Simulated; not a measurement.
Values are calculated unless marked as measured or tabulated.
All-electron atom: Rf2+ in [Xe] 4f14 5d10 5f14 6p6 7s2 7p2 (not the ground configuration). Code: a radial shooting solver on a logarithmic mesh with Libxc functionals. Model: Dirac Kohn-Sham, PBE, spin-unpolarised, spherical densities, finite nucleus; open shells fill j = l - 1/2 first; Fermi nuclear charge, rms radius 5.95 fm (estimated from 0.836 A^(1/3) + 0.57 fm).

Unscreened Slater integrals over Kohn-Sham orbitals (hartree). Large and small components are both included. Empty in this configuration: 7p3/2.

\begin{tabular}{lr}
integral & value \\ \hline
F0(7p1/2,7p1/2) & 0.29962 \\
F0(7p1/2,7s1/2) & 0.31907 \\
G1(7p1/2,7s1/2) & 0.21460 \\
F0(7p1/2,5f7/2) & 0.38221 \\
G4(7p1/2,5f7/2) & 0.017535 \\
F0(7p1/2,5f5/2) & 0.38297 \\
G2(7p1/2,5f5/2) & 0.018637 \\
F0(7p1/2,7p3/2) & 0.27510 \\
G2(7p1/2,7p3/2) & 0.13828 \\
F0(7s1/2,7s1/2) & 0.34485 \\
F0(7s1/2,5f7/2) & 0.43441 \\
G3(7s1/2,5f7/2) & 0.024377 \\
F0(7s1/2,5f5/2) & 0.43543 \\
G3(7s1/2,5f5/2) & 0.023460 \\
F0(7s1/2,7p3/2) & 0.28835 \\
G1(7s1/2,7p3/2) & 0.14594 \\
F0(5f7/2,5f7/2) & 0.98472 \\
F2(5f7/2,5f7/2) & 0.49561 \\
F4(5f7/2,5f7/2) & 0.32664 \\
F6(5f7/2,5f7/2) & 0.24107 \\
F0(5f7/2,5f5/2) & 0.99698 \\
F2(5f7/2,5f5/2) & 0.50171 \\
F4(5f7/2,5f5/2) & 0.33076 \\
G2(5f7/2,5f5/2) & 0.50065 \\
G4(5f7/2,5f5/2) & 0.33019 \\
G6(5f7/2,5f5/2) & 0.24377 \\
F0(5f7/2,7p3/2) & 0.33292 \\
F2(5f7/2,7p3/2) & 0.057098 \\
G2(5f7/2,7p3/2) & 0.014615 \\
G4(5f7/2,7p3/2) & 0.013283 \\
F0(5f5/2,5f5/2) & 1.0097 \\
F2(5f5/2,5f5/2) & 0.50848 \\
F4(5f5/2,5f5/2) & 0.33546 \\
F0(5f5/2,7p3/2) & 0.33349 \\
F2(5f5/2,7p3/2) & 0.055667 \\
G2(5f5/2,7p3/2) & 0.014154 \\
G4(5f5/2,7p3/2) & 0.012867 \\
F0(7p3/2,7p3/2) & 0.25742 \\
F2(7p3/2,7p3/2) & 0.14267 \\
\end{tabular}

Run time: the run behind this took 0.29 s (wall time) on one thread (processor not recorded).
